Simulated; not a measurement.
Task: Predict a relaxed structure of closo-1,6-C2B4 (C₂H₆B₄), charge 0, singlet, at PBE0-D4/def2-SVP.

Result: 
```tsv
atom	x (Å)	y (Å)	z (Å)
B1	-1.0873	0.5160	-0.1068
B2	-0.4993	-0.9325	0.5838
B3	0.4992	0.9327	-0.5840
B4	1.0879	-0.5149	0.1063
C5	0.1492	0.5095	0.9421
C6	-0.1495	-0.5102	-0.9417
H7	0.2995	1.0226	1.8897
H8	-2.1603	1.0239	-0.2116
H9	-0.9914	-1.8524	1.1599
H10	-0.2997	-1.0229	-1.8895
H11	0.9915	1.8525	-1.1601
H12	2.1601	-1.0242	0.2120
```
Point group D4h (tolerance 0.1 Å). This is one stationary point.

The PBE0-D4/def2-SVP relaxation behind this (12 atoms in its input) needed 3.3 s of wall time on 4 threads of Arm Neoverse V2. The host was shared with other jobs. The program was a development build.
